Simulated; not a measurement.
`BB[SiH2]C` + `CC(=N)N` → `CNC(C)=N` + `BB[SiH3]`  (substitution at a C–Si bond)

Calculated with an electronic-structure code (gas phase, PBE0-D4/def2-TZVP geometries, no zero-point term in ΔE). CCSD(T)/CBS is the MP2 limit (def2-TZVPP, def2-QZVPP) plus CCSD(T) − MP2 in def2-TZVPP, frozen cores. DFT in def2-TZVPP. B3LYP here is the variant with VWN-RPA as its local correlation; programs differ in this. Each species was taken in one conformer, which may not be the lowest.

```tsv
level	ΔE (eV)
PBE-D4	0.59
PBE	0.60
B3LYP	0.57
HF/def2-TZVPP	0.53
MP2/def2-TZVPP	0.60
MP2/def2-QZVPP	0.61
MP2/CBS(def2)	0.62
CCSD/CBS(def2)	0.59
```

**Question.** What does CCSD(T)/CBS give? (An estimate is asked.)

**Answer.** The program gave: +0.59 eV. The listed levels differ from it by 0.00, 0.01, -0.02, -0.06, 0.01, 0.02, 0.03, 0.00 eV.

Largest T1 diagnostic among the species: 0.015.

In def2-TZVPP, CCSD(T) changes the Hartree–Fock value by +0.04 eV (the triples alone add +0.00 eV) and MP2 changes it by +0.07 eV.

CCSD(T)/CBS has its own doubt, a few kJ/mol and more with outer-core shells, so smaller differences from it don't rank the levels.

Wall times of runs on species here (9 to 13 atoms): PBE-D4/def2-TZVPP single point (4 runs), 1.4 to 4 s each; CCSD(T)/def2-TZVPP single point (4 runs), 16 s to 10 min each. They ran on 2 to 4 threads of various Arm Neoverse and Intel Xeon processors. The hosts were shared, so the times are rough. The program was a development build.
